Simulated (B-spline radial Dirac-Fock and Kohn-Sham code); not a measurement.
# How the binding energies of Sg⁷⁸⁺ add up

System: the Sg⁷⁸⁺ ion in the configuration [Ar] 3d10 (predicted ground configuration); nuclear rms radius 5.9666 fm (A = 269).

Level of theory: Dirac-Fock (average of configuration) total-energy differences with a finite nucleus, the Breit interaction including its frequency dependence, and self-energy and vacuum-polarisation corrections; a B-spline atomic structure program. The model has no electron correlation. Energies are counted from the vacuum level.

All terms are in eV, carry their sign (relaxation lowers the binding energy) and add up to the binding energy; ⟨r⟩ is the mean radius of the orbital in the initial state.

```
subshell  −ε (Koopmans)  relaxation    Breit  self-energy  vacuum polarisation  binding energy  ⟨r⟩ (bohr)
      1s       171937.6      -66.45  -791.61      -628.27               198.04        170649.4       0.011
      2s        38766.1      -22.75  -108.59      -115.71                36.24         38555.3       0.045
   2p1/2        37785.2      -28.82  -180.43       -20.92                 7.45         37562.5       0.035
   2p3/2        29755.6      -20.59   -83.76       -11.32                -0.80         29639.2       0.047
      3s        14161.4       -3.62   -25.92       -28.44                 9.11         14112.6       0.115
   3p1/2        13724.8       -4.65   -41.86        -6.27                 2.17         13674.2       0.107
   3p3/2        11701.3       -2.93   -18.85        -3.77                -0.21         11675.5       0.127
   3d3/2        11066.9       -4.49   -18.37         0.92                -0.24         11044.7       0.108
   3d5/2        10692.3       -3.77   -12.72         0.06                -0.21         10675.7       0.114
```

For the deepest level, K (1s), the Breit terms make up -0.464 % of the binding energy, QED -0.252 % and orbital relaxation -0.039 %.

Going to the tabulated ground configuration of the next ion removes an electron from M5 (3d5/2), computed at 10675.7 eV. NIST lists 10680 ± 120 eV as the ionisation energy of this species (theoretical), +4.32 eV from the computed value, within the stated uncertainty.
